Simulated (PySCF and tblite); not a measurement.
Results of a calculation; reference values are marked as such.
5 regioisomers of C8H11FO:

| isomer | SMILES |
| --- | --- |
| A | [O:1]=[C:2]1[CH2:3][C@H:4]2[CH2:5][CH2:6][C@:7]1([CH2:8][F:9])[CH2:10]2 |
| B | [O:1]=[C:2]1[CH2:3][C@H:4]2[CH2:5][C@@H:6]1[CH2:7][C@@H:8]2[CH2:9][F:10] |
| C | [O:1]=[C:2]1[CH2:3][C@@:4]2([CH2:5][F:6])[CH2:7][CH2:8][C@@H:9]1[CH2:10]2 |
| D | [O:1]=[C:2]1[CH2:3][C@@H:4]2[CH2:5][CH2:6][C@H:7]1[C@@H:8]2[CH2:9][F:10] |
| E | [O:1]=[C:2]1[C@H:3]2[CH2:4][CH2:5][C@H:6]([CH2:7]2)[C@@H:8]1[CH2:9][F:10] |

Protocol: conformer search, at most 2 conformers an isomer, GFN2-xTB geometries, energies PBE0/def2-SVP (IEF-PCM, cyclohexane) (D3(BJ) added where defined), weights at 298.15 K with GFN2-xTB thermal terms. Programs: PySCF with density fitting and tblite.

**Question.** Rank the isomers by free energy at 298.15 K.

**Answer.** 
| isomer | ΔG (kcal/mol) | ΔE, lowest conformer | conformers | largest weight % | rms dipole (D) |
| --- | --- | --- | --- | --- | --- |
| A | 0.0 | 0.0 | 2 | 71 | 3.22 |
| C | 0.4 | 0.5 | 2 | 56 | 3.10 |
| B | 2.5 | 2.3 | 2 | 78 | 2.73 |
| E | 3.2 | 2.8 | 2 | 64 | 3.32 |
| D | 3.4 | 3.1 | 2 | 84 | 2.68 |

ΔG is for one enantiomer.

The conformer set may be incomplete (the search or the number kept was capped). The cap on conformers cut off some of the population, so the set may be incomplete.

Time and hardware: the run behind this (21 atoms in its input) took 12 min on one thread of AMD EPYC 7B13, with a peak memory of 1.3 GiB. The host was shared, so the time is rough.
